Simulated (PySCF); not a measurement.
## MSi for M along the sixth-period p block

PBE0 with double-zeta basis sets in PySCF, for the lowest determinant that a PBE0 search found; no spin–orbit coupling. De refers to high-spin ground-configuration atoms. A positive dipole means M(−)Si(+).

```tsv
M	basis	state (unpaired electrons)	Re (Å)	ωe (cm⁻¹)	De (eV)	μ (D)
Tl	def2-SVP	quartet (σ ↑, π ↑↑)	2.683	234	2.22	-2.56
Pb	def2-SVP	triplet (π ↑↑)	2.592	324	2.54	-1.63
Bi	def2-SVP	doublet (π ↑)	2.461	387	2.47	-0.64
At	cc-pV(D+d)Z/cc-pVDZ-PP	doublet (π ↑)	2.551	333	3.01	0.40
```

The shortest bond is that of SiBi (2.461 Å), the longest that of TlSi (2.683 Å). SiAt is bound most strongly (3.01 eV) and TlSi least (2.22 eV).

The rows differ in basis set, which adds steps of its own.

The state changes along the series, so neighbouring rows are not always alike in their bonding.

Spin–orbit coupling is left out, which matters for elements this heavy, above all for dissociation energies. States were picked by a PBE0 search and need not be the measured ground states.
